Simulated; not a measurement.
CH$_{5}$BO$_{2}$, SMILES `COBO`. Charge 0, multiplicity 1.

| atom | x (Å) | y (Å) | z (Å) |
| --- | --- | --- | --- |
| C1 | 0.095 | 0.966 | -0.947 |
| O2 | 0.233 | 0.365 | 0.321 |
| B3 | -0.183 | -0.903 | 0.559 |
| O4 | -0.032 | -1.437 | 1.795 |
| H5 | -0.356 | 0.280 | -1.670 |
| H6 | 1.080 | 1.268 | -1.310 |
| H7 | -0.533 | 1.855 | -0.859 |
| H8 | -0.683 | -1.575 | -0.299 |
| H9 | 0.379 | -0.820 | 2.409 |

(1) What are the harmonic wavenumbers in cm⁻¹ at PBE0-D4/def2-TZVP (finite differences of forces, unscaled)? (An estimate is asked.)

(2) Is this a minimum?

(3) Give the ideal-gas thermochemistry at 298.15 K and 1 bar (rigid rotor, harmonic oscillator; point group Cs, symmetry number 1).

(4) And at 400, 500, 600, 800 and 1000 K?

Answers

(1) The program gave: 111, 177, 287, 497, 618, 919, 936, 1058, 1153, 1180, 1190, 1288, 1427, 1491, 1498, 1513, 2615, 3039, 3117, 3120, 3857.

(2) Yes, all 21 modes are real.

(3) Zero-point energy 186.0 kJ/mol; H(298) − E = 202.0 kJ/mol; entropy 295.3 J/(mol·K), of which translation 159.9, rotation 98.8, vibration 36.5; G(298) − E = 114.0 kJ/mol.

(4) 
| T (K) | H − E (kJ/mol) | S (J/mol/K) | G − E (kJ/mol) |
| --- | --- | --- | --- |
| 400 | 210.6 | 319.8 | 82.6 |
| 500 | 220.6 | 342.1 | 49.5 |
| 600 | 231.9 | 362.7 | 14.3 |
| 800 | 258.0 | 400.1 | -62.1 |
| 1000 | 287.4 | 432.8 | -145.4 |

Wall times of runs on this molecule (9 atoms): PBE0-D4/def2-TZVP relaxation, 14 s; PBE0-D4/def2-TZVP vibrational analysis, 74 s. They ran on 2 threads (processor not recorded). The program was a development build.
